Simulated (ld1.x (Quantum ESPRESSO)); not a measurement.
**Pseudopotential generation for Ir (Z = 77): PAW, LDA (PZ), fully relativistic.**

Input for ld1.x (Quantum ESPRESSO) 7.5:

```
&input
   title='Ir', zed=77., rel=2, dft='PZ', iswitch=3,
   config='[Xe] 4f14 5d7 6s1.5 6p0', rel_dist='average',
   nld=5, rlderiv=2.30, eminld=-10.0, emaxld=5.0, deld=0.04
 /
 &inputp
   pseudotype=3, lpaw=.true., tm=.true., lloc=-2, rcloc=1.00,
   nlcc=.true., new_core_ps=.true., rcore=1.00,
   which_augfun='PSQ', rmatch_augfun_nc=.true.,
   file_pseudopw='Ir.UPF', file_wfcaegen='ae.wfc', file_wfcncgen='nc.wfc', file_beta='beta', file_chi='chi', file_wfcusgen='us.wfc'
 /
6
5S  1  0   2.00   0.00  1.25  1.35  0.0
6S  2  0   1.50   0.00  1.25  1.35  0.0
5P  2  1   6.00   0.00  1.50  2.10  0.0
6P  3  1   0.00   0.00  1.50  2.10  0.0
5D  3  2   7.00   0.00  1.55  2.10  0.0
5D  3  2   0.00  -0.50  1.55  2.10  0.0
 &test
   configts(1)='5s2 5p6 5d7 6s1.5 6p0'
 /
```

Command:

```bash
ld1.x < Ir.in > Ir.out
```

Resulting log (shortened: banner, matrices, multipoles, cross overlaps and the repeated all-electron block are left out):

```
[... start of the log left out ...]
     Wfc 5P LC norm =  0.99962563 SC norm =  0.00037401 missing  0.00000036
     Speed at rcutus      0.436 a.u.,  v/c =  0.003183,  (v/c)^2 = -0.00001013

     Wfc 6P LC norm =  0.99996359 SC norm =  0.00003580 missing  0.00000062
     Speed at rcutus      0.595 a.u.,  v/c =  0.004342,  (v/c)^2 =  0.00001885

     Wfc 6P LC norm =  0.99997078 SC norm =  0.00002451 missing  0.00000470
     Speed at rcutus      0.467 a.u.,  v/c =  0.003409,  (v/c)^2 =  0.00001162

     Wfc 5D LC norm =  0.99980922 SC norm =  0.00019072 missing  0.00000006
     Speed at rcutus      0.646 a.u.,  v/c =  0.004713,  (v/c)^2 =  0.00002222

     Wfc 5D LC norm =  0.99982400 SC norm =  0.00017129 missing  0.00000471
     Speed at rcutus      0.691 a.u.,  v/c =  0.005040,  (v/c)^2 =  0.00002540
      Wfc-us  5S rcutus= 1.358  Estimated cut-off energy=    28.88 Ry
      Wfc-us  6S rcutus= 1.358  Estimated cut-off energy=    54.59 Ry
      Wfc-us  5P rcutus= 2.078  Estimated cut-off energy=    20.71 Ry
      Wfc-us  5P rcutus= 2.078  Estimated cut-off energy=    20.32 Ry
      Wfc-us  6P rcutus= 2.078  Estimated cut-off energy=    15.78 Ry
      Wfc-us  6P rcutus= 2.078  Estimated cut-off energy=    38.01 Ry
      Wfc-us  5D rcutus= 2.078  Estimated cut-off energy=    27.10 Ry
      Wfc-us  5D rcutus= 2.078  Estimated cut-off energy=    26.98 Ry
      Wfc-us  5D rcutus= 2.078  Estimated cut-off energy=    29.37 Ry
      Wfc-us  5D rcutus= 2.078  Estimated cut-off energy=    28.43 Ry

     Required augmentation: PSQ   radius:    2.100000

     Q pseudized with Bessel functions
     Expected ecutrho=     223.6594 due to l1=  0   l2=  2

 %%%%%%%%%%%%%%%%%%%%%%%%%%%%%%%%%%%%%%%%%%%%%%%%%%%%%%%%%%%%%%%%%%%%%%%%%%%%%%
     Error in routine new_paw_hamiltonian (1):
     negative rho
 %%%%%%%%%%%%%%%%%%%%%%%%%%%%%%%%%%%%%%%%%%%%%%%%%%%%%%%%%%%%%%%%%%%%%%%%%%%%%%

     stopping ...
```

The run stopped because the spherical valence density built from the smooth waves and the augmentation charge turned negative at some radius.

The run took about 0.24 s on one core of a shared server CPU.
